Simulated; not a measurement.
Values are calculated unless marked as measured or tabulated.
All-electron atom: Fm IV in [Rn] 5f11. Code: a radial shooting solver on a logarithmic mesh with Libxc functionals. Model: Dirac Kohn-Sham, LDA (Slater exchange, Perdew-Wang correlation), spin-unpolarised, spherical densities, finite nucleus; open shells are shared between the two j in proportion to 2j + 1; Fermi nuclear charge, rms radius 5.89 fm (estimated from 0.836 A^(1/3) + 0.57 fm).

X-ray form factor f0, the Fourier transform of the density (f0(0) = 97):

sin(theta)/lambda (1/angstrom)  f0 (electrons)
0.05                                    96.124
0.1                                     93.640
0.15                                    89.920
0.2                                     85.447
0.25                                    80.679
0.3                                     75.963
0.4                                     67.434
0.5                                     60.410
0.6                                     54.671
0.8                                     45.824
1                                       39.265
1.25                                    33.001
1.5                                     27.975
2                                       20.400

Run time: the run behind this needed 0.21 s of wall time on one thread (processor not recorded).
